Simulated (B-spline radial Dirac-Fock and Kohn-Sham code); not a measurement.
**Elastic and transport cross sections of berkelium for electrons**

Model: relativistic (Dirac) partial waves in the static field of the Dirac-Fock atom with Furness-McCarthy exchange, without polarisation or absorption potentials. Program: a B-spline atomic structure program. σ_tr1 and σ_tr2 weight the cross section with 1 − P₁ and 1 − P₂ of cos θ; "backward" is the share scattered beyond 90°.

```tsv
energy (eV)	σ (a₀²)	σ_tr1 (a₀²)	σ_tr2 (a₀²)	σ/σ_tr1	backward (%)
10000	4.14	0.209	0.307	19.8	1.5
13100	3.56	0.144	0.224	24.7	1.2
13600	3.48	0.136	0.214	25.5	1.1
16500	3.12	0.104	0.170	30.1	0.93
20000	2.79	0.0788	0.133	35.4	0.77
20700	2.74	0.0750	0.128	36.5	0.74
21700	2.66	0.0701	0.120	38.0	0.71
30000	2.20	0.0438	0.0790	50.2	0.51
33600	2.06	0.0371	0.0680	55.4	0.46
42200	1.80	0.0266	0.0501	67.6	0.36
47900	?	?	?	?	?
50000	1.62	0.0207	0.0398	78.5	0.30
50800	1.61	0.0202	0.0390	79.6	0.29
59900	1.46	0.0158	0.0311	92.0	0.24
63500	1.41	0.0145	0.0287	96.9	0.23
69800	1.33	0.0126	0.0252	105	0.21
74700	1.28	0.0114	0.0230	112	0.19
79700	1.23	0.0104	0.0210	119	0.18
91700	1.14	0.00844	0.0173	135	0.15
100000	1.08	0.00742	0.0154	146	0.14
104000	1.06	0.00701	0.0146	151	0.13
136000	0.915	0.00472	0.0101	194	0.094
143000	0.891	0.00438	0.00939	204	0.089
200000	0.753	0.00268	0.00590	282	0.058
300000	0.631	0.00148	0.00337	426	0.034
```

Q: Fill in the row for 47.9 keV.

A: σ = 1.66 a₀², σ_tr1 = 0.0220 a₀², σ_tr2 = 0.0422 a₀², σ/σ_tr1 = 75.5, backward 0.31 %. The ratio σ/σ_tr1 is roughly the number of elastic collisions that randomise the direction.

Values without a named source are computed, but for edge energies of neutral atoms, which are taken from tables.
